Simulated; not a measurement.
Polarisability of the lawrencium ion Lr2+, [Rn] 5f14 7s1, at imaginary frequency. Method: scalar-relativistic Kohn-Sham, LDA (Slater exchange, Perdew-Wang correlation), spin-unpolarised, spherical densities, finite nucleus; Fermi nuclear charge, rms radius 5.95 fm (estimated from 0.836 A^(1/3) + 0.57 fm); computed with a radial shooting solver on a logarithmic mesh with Libxc functionals. Response by self-consistent Sternheimer equations with the Hartree and adiabatic LDA kernel, the relativistic mass of each level held fixed and spin-orbit coupling left out.

| w (hartree) | alpha1(iw) (bohr^3) | alpha2(iw) (bohr^5) |
|---|---|---|
| 0.00266 | 22.64 | 289.0 |
| 0.0143 | 22.59 | 285.3 |
| 0.0360 | 22.33 | 266.6 |
| 0.0697 | 21.51 | 223.2 |
| 0.118 | 19.74 | 167.4 |
| 0.186 | 16.88 | 120.4 |
| 0.280 | 13.40 | 87.07 |
| 0.413 | 10.11 | 62.55 |
| 0.605 | 7.467 | 43.16 |
| 0.892 | 5.443 | 28.11 |
| 1.35 | 3.810 | 17.16 |
| 2.12 | 2.429 | 9.565 |
| 3.59 | 1.314 | 4.532 |
| 6.94 | 0.5302 | 1.596 |
| 17.5 | 0.1210 | 0.3129 |

Static values: alpha1 = 22.65 bohr^3 (3.356 angstrom^3; uncoupled 37.11), alpha2 = 289.2 bohr^5, alpha3 = 1616 bohr^7. C6 = 160.9, C8 = 6188, triple-dipole C9 = 2326 atomic units. One-pole (London) frequency 4 C6 / (3 alpha1^2) = 0.418 hartree, against 0.684 for minus the highest occupied eigenvalue.

Timing: the calculation behind this took 1.2 s of wall time on one thread (processor not recorded).
